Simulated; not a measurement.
Species: CH₆Si₃, SMILES `[SiH2]1C([SiH2]1)=[SiH2]` (charge 0, multiplicity 1), formula CH$_{6}$Si$_{3}$.

Problem. How many basis functions does frozen-core CCSD(T)/cc-pVTZ // PBE0-D3(BJ)/def2-TZVP run with an electronic-structure code use, how many core orbitals are frozen, and how many electrons are correlated?

Solution. 216 basis functions and 16 frozen orbitals, which leaves 22 correlated electrons. Core time is of the order of minutes.
